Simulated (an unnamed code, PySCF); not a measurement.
Breaking the Ge1–H3 bond in BrGeH3 (SMILES [GeH3][Br]) (multiplicity 1 held, fragments rigid). Energies count from the point at 1.533 Å.
Geometry at that point (charge 0, multiplicity 1):
```json
[
 {"atom": "Ge", "x (Å)": "-1.1456", "y (Å)": "0.0468", "z (Å)": "0.0046"},
 {"atom": "Br", "x (Å)": "1.1842", "y (Å)": "-0.0484", "z (Å)": "-0.0048"},
 {"atom": "H", "x (Å)": "-1.5399", "y (Å)": "1.4838", "z (Å)": "-0.3541"},
 {"atom": "H", "x (Å)": "-1.6070", "y (Å)": "-0.3323", "z (Å)": "1.4163"},
 {"atom": "H", "x (Å)": "-1.6424", "y (Å)": "-0.9559", "z (Å)": "-1.0428"}
]
```

R- and RO- levels are restricted; in cc, def2 and unpolarised 6-31G sets they are followed outwards from rest. Unrestricted levels (U-) break spin symmetry where that is lower. Levels need not reach the same state.

Correlated levels freeze the cores. Filled d and f shells under p-block atoms count as core. Rows in LANL2DZ carry no dispersion term and start afresh at each structure. LANL2DZ brings its own core potentials from Na on.

Codes used: the unnamed code with Gaussian orbitals; PySCF for LANL2DZ rows. Each number belongs to the level named beside it.

### Question
One of these levels gives 4.255 eV for the energy at R = 4.905 Å. Which?
A. R-B3LYP/LANL2DZ
B. R-CCSD/cc-pVTZ
C. U-PBE/cc-pVTZ

### Answer
B, R-CCSD/cc-pVTZ. The others give 3.570 (U-PBE/cc-pVTZ), 5.458 (R-B3LYP/LANL2DZ). With the bond stretched this far, R-CCSD on its closed-shell reference ends too high, as does R-B3LYP: this is a failure of the restricted methods, and neither value is the bond's true energy.

Doubts at one or more of the structures used: a spin-contaminated determinant (U-PBE/cc-pVTZ); other coupled-cluster roots lie near (R-CCSD/cc-pVTZ); T1 above 0.05 (R-CCSD/cc-pVTZ); a restricted determinant that unrestricted orbitals would lower (R-CCSD/cc-pVTZ).
